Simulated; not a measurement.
C2H5CuO⁺, that is Cu(C2H4)(OH) with one electron fewer. The state is a doublet with charge 1. Geometry PBE0-D4/def2-SVP, that of the neutral singlet; atoms count from 1.

Cartesian coordinates in Å:
```
Cu 0.111 -0.339 0.802
C -0.729 0.029 -0.993
C 0.268 0.946 -0.743
H -0.544 -0.856 -1.612
H -1.779 0.263 -0.791
H 0.038 1.936 -0.334
H 1.275 0.818 -1.155
O 0.355 -1.044 2.410
H 1.005 -1.754 2.416
```

Estimate the Mulliken populations from the PBE0/def2-TZVP orbitals of the program.


```csv
atom,charge (e),spin (α − β),d electrons
Cu1,0.39,0.21,9.63
C2,-0.19,0.00,–
C3,-0.19,0.00,–
H4,0.21,0.00,–
H5,0.22,0.00,–
H6,0.22,0.00,–
H7,0.21,0.00,–
O8,-0.25,0.79,–
H9,0.39,-0.02,–
```
Mulliken values depend strongly on the basis.

Where does the spin sit?

Summed by element: Cu 0.21, C 0.01, H -0.01, O 0.79, of 1 unpaired in all. Largest on single atoms: O8 0.79, Cu1 0.21, H9 -0.02.

And the Mayer bond orders between heavy atoms (over 0.3)?

Cu1–C2 0.48 (2.02 Å); Cu1–C3 0.48 (2.02 Å); Cu1–O8 0.97 (1.77 Å); C2–C3 1.48 (1.38 Å).
